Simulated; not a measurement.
The numbers below are computed, except where a source is named.
Rn56+, 30 electrons, occupied as [Ar] 3d10 4s2.

Level of theory: Dirac Kohn-Sham, PBEsol, spin-unpolarised, spherical densities, finite nucleus; Fermi nuclear charge, rms radius 5.6915 fm (a radial shooting solver on a logarithmic mesh with Libxc functionals).

Energy parts (hartree):
| part | energy |
|---|---|
| total | -21085.5926 |
| kinetic | 25368.1294 |
| electron-nucleus | -49722.5722 |
| Hartree | 3560.7804 |
| exchange-correlation | -291.9301 |

Orbitals (lengths in bohr, moments of r in powers of bohr; <r^-3> diverges for s and p1/2; r(90%) holds 90 % of the orbital's charge):
orbital  occ.  eigenvalue (hartree)  r(90%)  <r^-3>
1s1/2       2             -3734.217  0.0277       -
2s1/2       2             -775.9424  0.0982       -
2p1/2       2             -752.0941  0.0855       -
2p3/2       4             -650.5609  0.0979   27850
3s1/2       2             -273.4647   0.234       -
3p1/2       2             -262.8959   0.226       -
3p3/2       4             -238.8767   0.247    7062
3d3/2       4             -222.1528   0.221    1252
3d5/2       6             -217.0288   0.227    1001
4s1/2       2             -135.2971   0.446       -

The highest occupied level is 4s1/2 at -3681.6 eV. The density falls to 0.001 e/bohr^3 at r = 0.76 bohr. Summed over all electrons, <r^2> = 0.7437 bohr^2, which gives a Langevin (diamagnetic) susceptibility term of -0.589 x 10^-6 cm^3/mol.

Run time: the run behind this took 0.11 s on one thread (processor not recorded).
